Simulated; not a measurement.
Results of a calculation; reference values are marked as such.
Db+, 104 electrons, occupied as [Rn] 5f14 6d2 7s2.

Code: a radial shooting solver on a logarithmic mesh with Libxc functionals. Model: Dirac Kohn-Sham, revPBE, spin-unpolarised, spherical densities, finite nucleus; open shells fill j = l - 1/2 first; Fermi nuclear charge, rms radius 5.96 fm (estimated from 0.836 A^(1/3) + 0.57 fm).

Energy parts (Ry):
part                        energy
total                  -79439.4830
kinetic                106250.5726
electron-nucleus      -213346.9072
Hartree                 28892.2269
exchange-correlation    -1235.3752

Orbitals (lengths in bohr, moments of r in powers of bohr; r(max) is where P^2 peaks; r(90%) holds 90 % of the orbital's charge):
orbital,occ.,eigenvalue (Ry),r(max),r(90%)
1s1/2,2,-11839.63,0.006218,0.0208
2s1/2,2,-2333.181,0.03911,0.0729
2p1/2,2,-2265.413,0.02654,0.0621
2p3/2,4,-1708.944,0.03734,0.0784
3s1/2,2,-613.4021,0.1115,0.177
3p1/2,2,-581.1401,0.1021,0.169
3p3/2,4,-448.5995,0.1232,0.199
3d3/2,4,-398.0652,0.09370,0.177
3d5/2,6,-373.6706,0.09903,0.185
4s1/2,2,-168.5683,0.2470,0.368
4p1/2,2,-153.1972,0.2417,0.367
4p3/2,4,-116.4409,0.2809,0.423
4d3/2,4,-92.35933,0.2671,0.423
4d5/2,6,-86.04526,0.2777,0.438
4f5/2,6,-54.33190,0.2295,0.425
4f7/2,8,-52.52881,0.2340,0.433
5s1/2,2,-40.80724,0.4977,0.727
5p1/2,2,-34.23120,0.5051,0.750
5p3/2,4,-24.30565,0.5815,0.868
5d3/2,4,-14.70920,0.6089,0.955
5d5/2,6,-13.26293,0.6319,0.996
6s1/2,2,-6.71311,1.025,1.58
6p1/2,2,-4.62303,1.096,1.75
6p3/2,4,-2.95418,1.309,2.15
5f5/2,6,-2.43550,0.7159,1.38
5f7/2,8,-2.19062,0.7310,1.43
7s1/2,2,-0.96306,2.560,4.23
6d3/2,2,-0.81675,1.728,3.42
6d5/2,0,-0.71964,1.846,3.69

The highest occupied level is 6d3/2 at -11.112 eV. For comparison, the ionisation energy in NIST's Atomic Spectra Database is 14 eV (theoretical). In exact Kohn-Sham theory the highest level is minus the ionisation energy, but local and semilocal functionals leave it too shallow, through self-interaction and a potential that decays too fast; potentials with the right tail come closer. Summed over all electrons, <r^2> = 71.78 bohr^2, which gives a Langevin (diamagnetic) susceptibility term of -56.8 x 10^-6 cm^3/mol.

Beside tabulated values, note that spin-unpolarised runs miss the spin-polarisation part of the exchange energy of open shells.

Timing: the run behind this took 0.24 s on one thread (processor not recorded).
